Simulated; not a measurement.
Reaction (ligand exchange at the Si–C bond): `N=C(F)[SiH3]` + `O[Si]F` → `F[Si]O[SiH3]` + `N=CF`

Program: an electronic-structure code. Geometries: PBE0-D4/def2-TZVP. ΔE: electronic, gas phase. CCSD(T)/CBS adds triple-zeta CCSD(T) − MP2 to the extrapolated MP2 energy (def2 sets, frozen cores). This one scheme is used for every species. Functionals use def2-TZVPP. Each species was taken in one conformer, which may not be the lowest.

```tsv
level	ΔE (eV)
LDA (SPW92)	-0.92
CAM-B3LYP-D4	-1.15
B2PLYP	-1.14
PBE	-0.93
r2SCAN	-1.07
CAM-B3LYP	-1.14
HF/def2-SVP	-1.33
HF/def2-TZVPP	-1.36
```

**Question.** What does CCSD(T)/CBS give? (An estimate is asked.)

**Answer.** The program gave: -1.11 eV. The listed levels differ from it by 0.19, -0.04, -0.03, 0.18, 0.04, -0.03, -0.22, -0.25 eV.

Largest T1 diagnostic among the species: 0.015.

Leaving LDA and LC-ωPBE aside and taking each functional with its dispersion term where it has one, the values, not all of them listed here, spread over 0.30 eV, from BHLYP-D4 to revPBE-D4. From BLYP to BHLYP (50 % exact exchange), in def2-TZVPP and without D4, ΔE moves by −0.18 eV.

CCSD(T)/CBS has its own doubt, a few kJ/mol and more with outer-core shells, so smaller differences from it don't rank the levels.

Wall times of runs on species here (4 to 8 atoms): LC-wPBE/def2-TZVPP single point (3 runs), 0.8 to 2 s each; PBE0-D4/def2-TZVP vibrational analysis (4 runs), 18 to 80 s each. They ran on 2 threads of Arm Neoverse V2 (where recorded). Some hosts were shared, and the program was a development build.
